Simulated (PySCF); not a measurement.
**Bk (berkelium, neutral): UHF calculation**

Configuration: [Rn] 5f9 7s2, one real determinant. Calculation: PySCF 2.14, in cc-pVDZ-X2C; scalar relativity by spin-free X2C-1e.

```
Total energy                                                  : -32069.110196 hartree
One-electron energy                                           : -43475.2685 hartree
Hartree (Coulomb) energy                                      : 11935.0171 hartree
Exchange energy                                               : -528.8588 hartree
⟨S²⟩                                                          : 8.7623
⟨L²⟩                                                          : 24.037
Sum of ⟨r⟩                                                    : 58.65 bohr
Sum of ⟨r²⟩                                                   : 97.55 bohr²
Traceless quadrupole moment −½Σ⟨3z² − r²⟩ along its main axis : 0.0356 e·bohr²
Langevin diamagnetic susceptibility                           : -77.3 ×10⁻⁶ cm³/mol
```

| shell | electrons | mean orbital energy (eV) | spread (eV) | rms radius, mean of both spins (bohr) |
| --- | --- | --- | --- | --- |
| 1s α | 1 | -132278.2 | 0 | 0.0140 |
| 1s β | 1 | -132278.1 | 0 | 0.0140 |
| 2s α | 1 | -25425.4 | 0 | 0.0570 |
| 2s β | 1 | -25425.3 | 0 | 0.0570 |
| 2p α | 3 | -20937.2 | 0.093 | 0.0545 |
| 2p β | 3 | -20937.1 | 0.082 | 0.0545 |
| 3s α | 1 | -6619.2 | 0 | 0.146 |
| 3s β | 1 | -6618.0 | 0 | 0.146 |
| 3p α | 3 | -5369.3 | 0.452 | 0.152 |
| 3p β | 3 | -5367.9 | 0.205 | 0.152 |
| 3d α | 5 | -4274.2 | 0.449 | 0.140 |
| 3d β | 5 | -4272.7 | 0.261 | 0.140 |
| 4s α | 1 | -1785.6 | 0 | 0.312 |
| 4s β | 1 | -1784.8 | 0 | 0.312 |
| 4p α | 3 | -1370.1 | 0.711 | 0.337 |
| 4p β | 3 | -1369.4 | 0.596 | 0.337 |
| 4d α | 5 | -950.27 | 0.790 | 0.353 |
| 4d β | 5 | -949.49 | 0.550 | 0.353 |
| 4f α | 7 | -529.17 | 0.884 | 0.346 |
| 4f β | 7 | -527.33 | 1.567 | 0.346 |
| 5s α | 1 | -422.33 | 0 | 0.641 |
| 5s β | 1 | -418.04 | 0 | 0.641 |
| 5p α | 3 | -288.43 | 1.542 | 0.720 |
| 5p β | 3 | -282.52 | 0.431 | 0.720 |
| 5d α | 5 | -143.96 | 1.912 | 0.847 |
| 5d β | 5 | -134.91 | 1.809 | 0.847 |
| 6s α | 1 | -67.360 | 0 | 1.44 |
| 6s β | 1 | -62.564 | 0 | 1.44 |
| 6p α | 3 | -31.999 | 1.104 | 1.80 |
| 6p β | 3 | -28.560 | 0.387 | 1.80 |
| 5f α | 7 | -12.195 | 1.914 | 1.34 |
| 5f β | 2 | -7.990 | 0.118 | 1.34 |
| 7s α | 1 | -5.385 | 0 | 4.62 |
| 7s β | 1 | -5.180 | 0 | 4.62 |

⟨L²⟩ = 24.04 against 30 for a pure H term, so this real determinant mixes terms. Spin-orbit coupling, absent here, splits the open shell strongly.

Densities and radii are taken from the X2C orbitals without a picture-change correction, which distorts them close to the nucleus.

Spin-orbit constants ζ (cm⁻¹) from the X2C one-electron operator on these orbitals: bare nucleus, nucleus screened by l(l+1)(2l+1)/3 electrons, and screened by the Breit-Pauli mean field of the electrons.

```json
{"shell": "2p", "bare": "23260000", "screened nucleus": "22780000", "mean field": "n/a"}
{"shell": "3p", "bare": "5502000", "screened nucleus": "5389000", "mean field": "n/a"}
{"shell": "3d", "bare": "811900", "screened nucleus": "728200", "mean field": "n/a"}
{"shell": "4p", "bare": "1475000", "screened nucleus": "1444000", "mean field": "n/a"}
{"shell": "4d", "bare": "202400", "screened nucleus": "181500", "mean field": "n/a"}
{"shell": "4f", "bare": "49030", "screened nucleus": "34870", "mean field": "n/a"}
{"shell": "5p", "bare": "352800", "screened nucleus": "345600", "mean field": "n/a"}
{"shell": "5d", "bare": "40180", "screened nucleus": "36040", "mean field": "n/a"}
{"shell": "5f", "bare": "4952", "screened nucleus": "3523", "mean field": "n/a"}
{"shell": "6p", "bare": "56460", "screened nucleus": "55300", "mean field": "n/a"}
```

To first order the Landé constant is A = -704.6 cm⁻¹, so the lowest level has J = 15/2 and lies 1.09 eV below the centre of the term. This holds in LS coupling only.
